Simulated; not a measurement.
Molecule: C$_{6}$H$_{11}$, net charge 0, doublet state. It need not be the lowest isomer of its formula. SMILES: C/C=[C]\CCC
Structure (B3LYP-D3(BJ)/def2-TZVP minimum search):
```xyz
17

C      2.8421     0.3378     0.5537
C      1.5145     0.7355    -0.0823
C      0.5659    -0.4602    -0.2540
C     -0.7181    -0.1094    -0.8710
C     -1.9969    -0.0527    -0.6028
C     -2.6385    -0.4387     0.7114
H      3.5010     1.2003     0.6666
H      2.6909    -0.0975     1.5445
H      3.3648    -0.4030    -0.0563
H      1.0176     1.4945     0.5273
H      1.6883     1.1911    -1.0602
H      0.3833    -0.9191     0.7314
H      1.0651    -1.2299    -0.8534
H     -2.6828     0.2972    -1.3733
H     -1.8997    -0.7784     1.4369
H     -3.1748     0.4111     1.1420
H     -3.3672    -1.2403     0.5642
```
Charge 0, spin multiplicity 2.

Property: atomisation energy (electronic, to ground-state atoms), in kcal/mol. Correlated levels leave the core frozen unless marked. UHF or UKS for open shells. No spin-orbit coupling. Non-relativistic unless marked X2C. The coupled-cluster limit lacks core correlation, which all-electron functionals hold. CBS marks a two-point X^-3 extrapolation of the correlation energy; Hartree-Fock from the larger set. [CCSD(T)-MP2]/basis is that difference in the basis named.

```json
[
 {"level": "HF/cc-pVDZ", "program": "unnamed code", "atomisation energy (kcal/mol)": "1221.5"},
 {"level": "PBE-D4/def2-TZVPD", "program": "unnamed code + dftd4", "atomisation energy (kcal/mol)": "1666.8"}
]
```

Problem. What does RI-MP2/CBS(cc-pVTZ,cc-pVQZ)+[CCSD(T)-MP2]/cc-pVTZ give?

Solution. 1628.0 kcal/mol, so PBE-D4/def2-TZVPD differs from it by 38.8 kcal/mol.
